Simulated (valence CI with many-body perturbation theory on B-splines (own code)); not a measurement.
**Hyperfine factors and g values of Md XCVI**

Computed by configuration interaction combined with many-body perturbation theory (CI+MBPT): four valence electrons over a frozen Dirac-Fock core [He], a basis of 11 s, 11 p, 9 d, 7 f, 5 g, 2 h, 1 i functions for each j, with the one-electron correlation potential Σ1 (screened to all orders), the two-electron term Σ2, the three-electron term Σ3, Breit, model QED; selected single and double excitations, second order for the rest (own B-spline code, finite nucleus).

The last digits are not significant, and no measured levels were compared; by estimate large intervals hold to a few tenths of a per cent, small ones and those within an open d or f shell to about a per cent. Among the levels kept, up to 330 cm⁻¹ of a level comes from second order outside the variational space, and about a tenth of that is noise between levels of different J, which matters for small intervals.

A/g_I is the dipole constant over the nuclear g factor μ/I (μ in nuclear magnetons, uniformly magnetised nucleus), B/Q the quadrupole constant per barn. Both hold the static response of the core; the bare values leave it out. Large factors of s and p1/2 electrons are usually good to 5 to 10 %; those of open d and f shells near neutrality can be off by tens of per cent, and small factors of p3/2, d and f electrons come from cancelling terms and can be off by a factor of two or in sign, in half-filled shells by more. B is blank for J = 1/2, where it vanishes, and for nearly pure S terms. Energies count from the lowest level. Levels with J = 0 are left out.

Levels are named by their leading jj configuration (3d3/2^4 stands for four electrons in 3d with j = 3/2), which in mixed levels can hold well under half, so a name can repeat and another be missing. Letters in brackets count levels of one name in rising energy.

| Level | E (eV) | g | A/g_I (MHz) | A/g_I bare | B/Q (MHz/b) | B/Q bare |
| --- | --- | --- | --- | --- | --- | --- |
| (2s^2 2p1/2 2p3/2) J=1 | 6401 | 1.440 | -8500000 | -8420000 | 2520000 | 2520000 |
| (2s^2 2p1/2 2p3/2) J=2 | 6415 | 1.090 | 1.32e+07 | 1.32e+07 | 4910000 | 4920000 |
| (2s 2p1/2^2 2p3/2) J=2 | 6917 | 1.432 | 3.28e+07 | 3.25e+07 | 4950000 | 4960000 |
| (2s 2p1/2^2 2p3/2) J=1 | 7056 | 1.099 | -2.81e+07 | -2.78e+07 | 2660000 | 2660000 |
| (2s^2 2p3/2^2) J=2 | 12892 | 1.262 | 2380000 | 2430000 | 114000 | 114000 |
| (2s 2p1/2 2p3/2^2) J=2 [a] | 13289 | 1.516 | 2.16e+07 | 2.15e+07 | 353000 | 354000 |
| (2s 2p1/2 2p3/2^2) J=3 | 13332 | 1.252 | 3.00e+07 | 2.98e+07 | -8220 | -8280 |
| (2s 2p1/2 2p3/2^2) J=1 [a] | 13488 | 1.279 | -3.67e+07 | -3.63e+07 | -1020000 | -1020000 |
| (2s 2p1/2 2p3/2^2) J=2 [b] | 13489 | 1.006 | -3160000 | -2970000 | -248000 | -248000 |
| (2s 2p1/2 2p3/2^2) J=1 [b] | 13497 | 1.231 | 8.28e+07 | 8.22e+07 | 725000 | 726000 |
| (2p1/2^2 2p3/2^2) J=2 | 14035 | 1.266 | 2250000 | 2350000 | 111000 | 111000 |
| (2s 2p3/2^3) J=2 | 19877 | 1.413 | 3.31e+07 | 3.28e+07 | -5100000 | -5110000 |
| (2s 2p3/2^3) J=1 | 20016 | 1.112 | -2.84e+07 | -2.80e+07 | -2370000 | -2380000 |
| (2p1/2 2p3/2^3) J=1 | 20486 | 1.440 | -8710000 | -8530000 | -2510000 | -2520000 |
| (2p1/2 2p3/2^3) J=2 | 20500 | 1.086 | 1.32e+07 | 1.33e+07 | -5140000 | -5150000 |
| (2s^2 2p1/2 3s) J=1 | 22673 | 1.259 | 4.11e+07 | 4.10e+07 | -23200 | -23300 |
| (2s^2 2p1/2 3p1/2) J=1 | 22812 | 0.591 | 3.02e+07 | 3.01e+07 | -5350 | -5350 |
| (2s 2p1/2^2 3s) J=1 | 23156 | 1.940 | 8.04e+07 | 7.96e+07 | 4740 | 4740 |
| (2s 2p1/2^2 3p1/2) J=1 | 23315 | 1.272 | 6.94e+07 | 6.88e+07 | -9070 | -9080 |
| (2s^2 2p1/2 3p3/2) J=2 | 24743 | 1.118 | 1.21e+07 | 1.21e+07 | 1630000 | 1630000 |
| (2s^2 2p1/2 3p3/2) J=1 | 24745 | 1.489 | -1.06e+07 | -1.05e+07 | 821000 | 821000 |
| (2s^2 2p1/2 3d3/2) J=2 | 24838 | 0.716 | 1.19e+07 | 1.18e+07 | 318000 | 319000 |
| (2s^2 2p1/2 3d3/2) J=1 | 24867 | 0.821 | -1.10e+07 | -1.10e+07 | 155000 | 156000 |
| (2s 2p1/2^2 3p3/2) J=2 | 25227 | 1.444 | 2.88e+07 | 2.85e+07 | 1530000 | 1530000 |
| (2s 2p1/2^2 3p3/2) J=1 | 25244 | 1.148 | -3.03e+07 | -2.99e+07 | 828000 | 829000 |
| (2s^2 2p1/2 3d5/2) J=3 | 25283 | 1.070 | 7810000 | 7790000 | 297000 | 299000 |
| (2s^2 2p1/2 3d5/2) J=2 | 25286 | 1.289 | -4540000 | -4540000 | 347000 | 348000 |
| (2s 2p1/2^2 3d3/2) J=1 | 25329 | 0.480 | -3.07e+07 | -3.04e+07 | 152000 | 152000 |
| (2s 2p1/2^2 3d3/2) J=2 | 25333 | 1.062 | 3.15e+07 | 3.12e+07 | 298000 | 300000 |
| (2s 2p1/2^2 3d5/2) J=3 | 25761 | 1.297 | 2.09e+07 | 2.07e+07 | 291000 | 293000 |
| (2s 2p1/2^2 3d5/2) J=2 | 25783 | 1.043 | -2.06e+07 | -2.04e+07 | 235000 | 236000 |

Timing: the calculation behind this took 4.1 min on one thread of Intel Xeon Platinum 8259CL (Skylake/Cascade Lake). The host was shared, so the time is rough.
